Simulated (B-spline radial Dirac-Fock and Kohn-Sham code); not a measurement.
**The U atom: differential elastic cross section for electrons at 1.1 keV**

These are calculated numbers from a radial atomic solver; the model is relativistic (Dirac) partial waves in the static field of the Dirac-Fock atom with Furness-McCarthy exchange, without polarisation or absorption potentials.

```csv
θ (°),dσ/dΩ (a₀²/sr),Sherman function
0,443,0.000
10,22.8,-0.001
20,3.01,-0.010
30,1.03,0.025
40,0.565,0.059
50,0.281,-0.009
60,0.112,-0.223
70,0.145,-0.051
80,0.216,0.118
90,0.137,0.252
100,0.0111,0.861
110,0.0658,-0.365
120,0.260,-0.142
130,0.308,-0.085
140,0.124,-0.085
150,0.0224,-0.302
160,0.329,-0.035
170,0.891,-0.012
180,1.18,0.000
```

The total elastic cross section is 14.8 a₀², the first transport cross section 2.58 a₀² and the second, weighted with (3/2) sin²θ, 2.66 a₀². The mean deflection is ⟨1 − cos θ⟩ = 0.174, and 7.1 % of the collisions scatter beyond 90°.

On this grid of angles the cross section has minima near 60°, 100°, 150°, from interference among the few low partial waves with large phase shifts.

Phase shifts modulo π (rad) for κ = −1 to −5: -0.896, 0.003, 1.042, -1.066, 0.229.
